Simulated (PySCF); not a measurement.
Several orderings of computed values.

Species are written as SMILES; each is one conformer at its optimised geometry, gas phase, non-relativistic unless stated; the electronic structure was computed with PySCF and density fitting.

The conformers computed, where there is a choice (atom-mapped SMILES and torsion angles):
- `[CH:1]#[C:2][CH2:3][CH2:4][C@H:5]([CH3:6])[C:7](=[O:8])[O:9][CH3:10]`: C2–C3–C4–C5 62°, C3–C4–C5–C6 -174°, C4–C5–C7–O8 29°, C5–C7–O9–C10 -177°
- `[cH:1]1[cH:2][s:3][c:4]([SiH:5]2[SiH2:6][O:7][SiH2:8]2)[cH:9]1`: S3–C4–Si5–Si6 136°
- `[OH:1][CH:2]([C:3]([F:4])([F:5])[F:6])[C:7]([F:8])([F:9])[F:10]`: O1–C2–C3–F4 -166°, O1–C2–C7–F8 -175°, H–O1–C2–C3 56°
- `[CH:1]#[C:2][CH2:3][C@:4]([F:5])([C:6]#[C:7][CH3:8])[SiH2:9][CH3:10]`: C2–C3–C4–F5 -179°, C3–C4–Si9–C10 -172°
- `[CH3:1][O:2][c:3]1[p:4][cH:5][s:6][c:7]1[O:8][CH3:9]`: C1–O2–C3–P4 0°, S6–C7–O8–C9 2°
- `[CH3:1][C:2]([F:3])([F:4])[c:5]1[cH:6][cH:7][cH:8][cH:9][cH:10]1`: C1–C2–C5–C6 89°
- `[CH3:1][P@@:2](=[O:3])([OH:4])[c:5]1[cH:6][cH:7][s:8][cH:9]1`: C1–P2–C5–C6 108°, H–O4–P2–C1 -136°
- `[CH2:1][N:2]([CH:3]=[O:4])[CH2:5][CH:6]=[CH2:7]`: C1–N2–C3–O4 180°, C1–N2–C5–C6 65°, N2–C5–C6–C7 -132°

The conformers of `O=S1(=O)CCc2ccccc21` aren't listed.

(1) Rank by HOMO–LUMO gap, highest first (PBE0/pcSseg-1 at GFN2-xTB geometries).
A. `c1sc(OC)c(p1)OC`
B. `O=S1(=O)CCc2ccccc21`
C. `OC(C(F)(F)F)C(F)(F)F`
D. `CC(F)(F)c1ccccc1`
E. `C1=CSC([SiH]2[SiH2]O[SiH2]2)=C1`
F. `C#CC[C@](F)(C#CC)[SiH2]C`
G. `C#CCC[C@H](C)C(=O)OC`

(2) Rank by dipole moment, highest first (PBE0/pcSseg-1 at GFN2-xTB geometries).
A. `F[C@](CC#C)([SiH2]C)C#CC`
B. `C[P@@](=O)(O)c1ccsc1`
C. `c1csc([SiH]2[SiH2]O[SiH2]2)c1`
D. `COc1pcsc1OC`

(3) Rank by HOMO energy, highest first (PBE0/pcSseg-1 at GFN2-xTB geometries).
A. `CC(F)(F)C1=CC=CC=C1`
B. `COc1pcsc1OC`
C. `C[P@@](=O)(O)c1ccsc1`
D. `C1=CSC([SiH]2[SiH2]O[SiH2]2)=C1`
E. `O=S1(=O)CCC2=CC=CC=C21`
F. `C#CC[C@](F)(C#CC)[SiH2]C`
G. `OC(C(F)(F)F)C(F)(F)F`

(4) Rank by smallest rotational constant, highest first (GFN2-xTB).
A. `[CH2]N(C=O)CC=C` [radical]
B. `C#CCC[C@H](C)C(=O)OC`
C. `C[P@@](=O)(O)C1=CSC=C1`
D. `c1csc([SiH]2[SiH2]O[SiH2]2)c1`

Answers

(1) C (10.13 eV), G (8.04 eV), F (7.57 eV), D (7.01 eV), B (6.59 eV), E (5.78 eV), A (4.74 eV).

(2) B (2.46 D), C (2.15 D), A (1.99 D), D (1.40 D).

(3) B (-5.91 eV), D (-6.86 eV), F (-7.21 eV), C (-7.36 eV), A (-7.60 eV), E (-7.75 eV), G (-9.47 eV).

(4) A (1.380 GHz), B (0.747 GHz), C (0.676 GHz), D (0.446 GHz).

Timing: 9 timed runs behind this (inputs of 12 to 22 atoms) needed 21 s to 2 min of wall time each (median 53 s), on one thread of Arm Neoverse N1 or Arm Neoverse V2 (where recorded). Some hosts were shared, so the times are rough.
